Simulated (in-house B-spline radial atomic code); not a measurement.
Ionising Rn VII (Rn6+) with different functionals

Computed with a B-spline radial code for spherical atoms: scalar-relativistic (spin-free X2C) Hamiltonian, Fermi nucleus of rms radius 5.6915 fm, spin-polarised at highest spin, spherical fractional occupations for the functionals, and exact exchange of hybrids averaged over the configuration. The ionisation energy is the difference of two self-consistent energies, [Xe] 4f14 5d10 6s2 → [Xe] 4f14 5d10 6s1, without Breit or QED terms; ε is the level of the shell that loses the electron (its least bound occupied spin orbital). There is no spin-orbit coupling in this Hamiltonian.

```csv
method,rung,ΔSCF (eV),-ε(6s) (eV)
PBE0,global hybrid,90.78,86.18
B3LYP,global hybrid,91.21,86.20
TPSSh,global hybrid,90.65,85.20
M06-2X,global hybrid,91.00,87.95
BHandHLYP,global hybrid,?,?
r2SCAN0,global hybrid,90.43,86.28
B97-1,global hybrid,?,?
HSE06,range-separated hybrid,90.79,85.77
wB97X,range-separated hybrid,90.56,88.67
CAM-B3LYP,range-separated hybrid,91.14,87.94
LC-wPBE,range-separated hybrid,90.80,89.21
```

Problem. What does BHandHLYP give?

Solution. ΔSCF 90.47 eV, and -ε(6s) = 87.41 eV.

Problem. What does B97-1 give?

Solution. ΔSCF 90.98 eV, and -ε(6s) = 85.94 eV.

Problem. Among the functionals, which spreads more, the ΔSCF values or the orbital energies?

Solution. The orbital energies: ΔSCF values span about 0.78 eV and the orbital energies 4.01 eV; here energy differences depend much less on the functional than eigenvalues do.

Problem. How do they compare with the NIST value?

Solution. NIST lists 88 eV ± 2 (tabulated theory, ground level to ground level). Errors run from +2.43 to +3.21 eV; all lie within about twice that uncertainty, so the table can't rank the methods.

Run times: 11 timed runs behind this took 0.57 to 4.1 s of wall time each (median 0.73 s), on one thread (processor not recorded).
